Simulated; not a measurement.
Results of a calculation; reference values are marked as such.
Species: Tb21+. Configuration: [Kr] 4d8 (the NIST ground configuration).

Level of theory: Dirac Kohn-Sham, PBE, spin-unpolarised, spherical densities, point nucleus; open shells are shared between the two j in proportion to 2j + 1 (a radial shooting solver on a logarithmic mesh with Libxc functionals).

Energy parts (eV):
total: -314168.40
kinetic: 344121.12
electron-nucleus: -746900.78
Hartree: 95006.17
exchange-correlation: -6394.92

Orbitals (lengths in bohr, moments of r in powers of bohr; r(max) is where P^2 peaks):
orbital,occ.,eigenvalue (eV),<r>,r(max),<r^2>,<1/r>
1s1/2,2,-52393.27,0.02150,0.01364,0.0006315,73.13
2s1/2,2,-9173.006,0.09096,0.07767,0.009830,17.48
2p1/2,2,-8745.100,0.07590,0.05860,0.007127,17.45
2p3/2,4,-7998.729,0.08286,0.06452,0.008357,15.35
3s1/2,2,-2491.827,0.2383,0.2198,0.06500,6.396
3p1/2,2,-2306.602,0.2280,0.2071,0.06041,6.310
3p3/2,4,-2151.552,0.2409,0.2195,0.06727,5.779
3d3/2,4,-1833.531,0.2132,0.1742,0.05343,5.654
3d5/2,6,-1799.718,0.2173,0.1777,0.05532,5.523
4s1/2,2,-920.1415,0.5155,0.4932,0.2989,2.821
4p1/2,2,-845.4520,0.5200,0.4942,0.3062,2.736
4p3/2,4,-805.4375,0.5431,0.5172,0.3336,2.565
4d3/2,3.2,-681.3790,0.5497,0.5127,0.3459,2.413
4d5/2,4.8,-673.3415,0.5565,0.5195,0.3544,2.372

The highest occupied level is 4d5/2 at -673.34 eV. Summed over all electrons, <r^2> = 6.487 bohr^2, which gives a Langevin (diamagnetic) susceptibility term of -5.14 x 10^-6 cm^3/mol. For comparison, the ionisation energy in NIST's Atomic Spectra Database is 690 eV (theoretical). In exact Kohn-Sham theory the highest level is minus the ionisation energy, but local and semilocal functionals leave it too shallow, through self-interaction and a potential that decays too fast; potentials with the right tail come closer. The density falls to 0.001 e/bohr^3 at r = 1.47 bohr.

Beside tabulated values, note that spin-unpolarised runs miss the spin-polarisation part of the exchange energy of open shells.

Cost: the calculation behind this took 0.12 s of wall time on one thread (processor not recorded).
